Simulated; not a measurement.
The numbers below are computed, except where a source is named.
Task: Mc, configuration [Rn] 5f14 6d10 7s1.5 7p3.5 (fractional occupations, a model configuration). Code: a radial shooting solver on a logarithmic mesh with Libxc functionals. Model: scalar-relativistic Kohn-Sham, PW91, spin-polarised, spherical densities, finite nucleus; open shells are filled with parallel spins first (spin-orbit coupling, left out, can overturn this in heavy ions); Fermi nuclear charge, rms radius 6.1 fm (estimated from 0.836 A^(1/3) + 0.57 fm). Some entries of the table are withheld. Estimate them.

orbital  occ.  eigenvalue (eV)  r(max) (bohr)  <1/r> (bohr^-1)
1s up       1        -206866.9       0.004877            201.2
1s down     1        -206866.8       0.004877            201.2
2s up       1        -42698.25        0.03246            47.48
2s down     1        -42698.24        0.03246            47.48
2p up       3        -31423.14        0.03070            32.57
2p down     3        -31423.12        0.03070            32.57
3s up       1        -11525.44        0.09458            16.76
3s down     1        -11525.42        0.09458            16.76
3p up       3        -8529.696         0.1042            12.76
3p down     3        -8529.678         0.1042            12.76
3d up       5        -6813.391        0.08664            11.41
3d down     5        -6813.375        0.08664            11.41
4s up       1        -3342.606         0.2100            7.304
4s down     1        -3342.582         0.2100            7.304
4p up       3        -2374.677         0.2376            5.822
4p down     3        -2374.651         0.2376            5.822
4d up       5        -1722.641         0.2407            5.189
4d down     5        -1722.613         0.2407            5.189
4f up       7        -1131.261         0.2023            4.818
4f down     7        -1131.235         0.2023            4.818
5s up       1        -895.3195         0.4170            3.471
5s down     1        -895.2770         0.4170            3.471
5p up       3        -570.8846         0.4818            2.797
5p down     3        -570.8419         0.4818            2.797
5d up       5        -330.8419         0.5289            2.394
5d down     5        -330.7863         0.5289            2.394
6s up       1        -177.5505         0.8167            1.605
6s down     1        -177.4434         0.8168            1.605
5f up       7        -113.0039         0.5767            1.973
5f down     7        -112.9309         0.5767            1.973
6p up       3         -86.9468            (1)            1.229
6p down     3         -86.8113            (2)            1.231
6d up       5         -22.8330          1.253           0.8802
6d down     5         -22.3344          1.249           0.8893
7s up       1         -19.6736          1.809           0.6260
7s down   0.5         -18.4284          1.791           0.6358
7p up       3          -5.2392          2.617           0.3964
7p down   0.5          -3.6611          2.611           0.3865

Result: 
(1) 6p up r(max) (bohr): 0.9939
(2) 6p down r(max) (bohr): 0.9939

The calculation behind this needed 0.55 s (wall time) on one thread (processor not recorded).
